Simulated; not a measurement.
The numbers below are computed, except where a source is named.
Species: Sg4+. Configuration: [Rn] 5f14 6d2.

Level of theory: Dirac Kohn-Sham, PBE, spin-unpolarised, spherical densities, finite nucleus; open shells fill j = l - 1/2 first; Fermi nuclear charge, rms radius 5.97 fm (estimated from 0.836 A^(1/3) + 0.57 fm) (a radial shooting solver on a logarithmic mesh with Libxc functionals).

Energy parts (hartree):
part                        energy
total                  -40742.5186
kinetic                 54953.6888
electron-nucleus      -109723.5334
Hartree                 14654.9749
exchange-correlation     -627.6489

Orbitals (lengths in bohr, moments of r in powers of bohr; r(max) is where P^2 peaks):
orbital	occ.	eigenvalue (hartree)	<r^4>	<r^2>	r(max)	<r>	small-component weight
1s1/2	2	-6069.394	8.828e-08	0.0001705	0.006081	0.01088	1.79e-01
2s1/2	2	-1202.134	0.00001101	0.002446	0.03845	0.04470	4.35e-02
2p1/2	2	-1167.927	5.923e-06	0.001613	0.02596	0.03523	4.40e-02
2p3/2	4	-875.0085	0.00001509	0.002764	0.03692	0.04757	3.45e-02
3s1/2	2	-317.8260	0.0003930	0.01601	0.1098	0.1176	1.52e-02
3p1/2	2	-301.4571	0.0003217	0.01410	0.1004	0.1093	1.53e-02
3p3/2	4	-231.5363	0.0006321	0.02008	0.1218	0.1313	1.25e-02
3d3/2	4	-205.8765	0.0003853	0.01479	0.09254	0.1122	1.24e-02
3d5/2	6	-193.1297	0.0004606	0.01633	0.09793	0.1184	1.17e-02
4s1/2	2	-88.70936	0.007492	0.07237	0.2432	0.2528	5.83e-03
4p1/2	2	-80.87588	0.007322	0.07072	0.2377	0.2488	5.74e-03
4p3/2	4	-61.40746	0.01318	0.09542	0.2774	0.2898	4.66e-03
4d3/2	4	-49.14296	0.01279	0.09162	0.2636	0.2820	4.44e-03
4d5/2	6	-45.82430	0.01483	0.09888	0.2741	0.2933	4.20e-03
4f5/2	6	-29.67796	0.01285	0.08676	0.2262	0.2738	3.85e-03
4f7/2	8	-28.72571	0.01377	0.09001	0.2307	0.2791	3.76e-03
5s1/2	2	-22.60331	0.1150	0.2874	0.4890	0.5067	2.12e-03
5p1/2	2	-19.22913	0.1288	0.3018	0.4958	0.5181	2.01e-03
5p3/2	4	-13.92423	0.2343	0.4067	0.5726	0.6018	1.58e-03
5d3/2	4	-8.99964	0.3348	0.4750	0.5984	0.6469	1.35e-03
5d5/2	6	-8.22870	0.3951	0.5154	0.6214	0.6740	1.26e-03
6s1/2	2	-4.77416	2.405	1.303	1.001	1.081	5.57e-04
6p1/2	2	-3.67504	3.460	1.544	1.066	1.174	4.69e-04
6p3/2	4	-2.73048	7.228	2.229	1.270	1.411	3.24e-04
5f5/2	6	-2.62605	1.310	0.8508	0.6974	0.8485	8.04e-04
5f7/2	8	-2.48935	1.472	0.8984	0.7119	0.8713	7.68e-04
6d3/2	2	-1.50885	22.83	3.847	1.580	1.843	1.82e-04
6d5/2	0	-1.43144	27.40	4.224	1.659	1.933	1.65e-04

The highest occupied level is 6d3/2 at -41.058 eV. Summed over all electrons, <r^2> = 45.58 bohr^2, which gives a Langevin (diamagnetic) susceptibility term of -36.1 x 10^-6 cm^3/mol. The electron density at the nucleus is 2.052e+07 e/bohr^3. For comparison, the ionisation energy in NIST's Atomic Spectra Database is 47.2 eV (semi-empirical). In exact Kohn-Sham theory the highest level is minus the ionisation energy, but local and semilocal functionals leave it too shallow, through self-interaction and a potential that decays too fast; potentials with the right tail come closer.

Beside tabulated values, note that spin-unpolarised runs miss the spin-polarisation part of the exchange energy of open shells.

Timing: the calculation behind this took 0.23 s on one thread (processor not recorded).
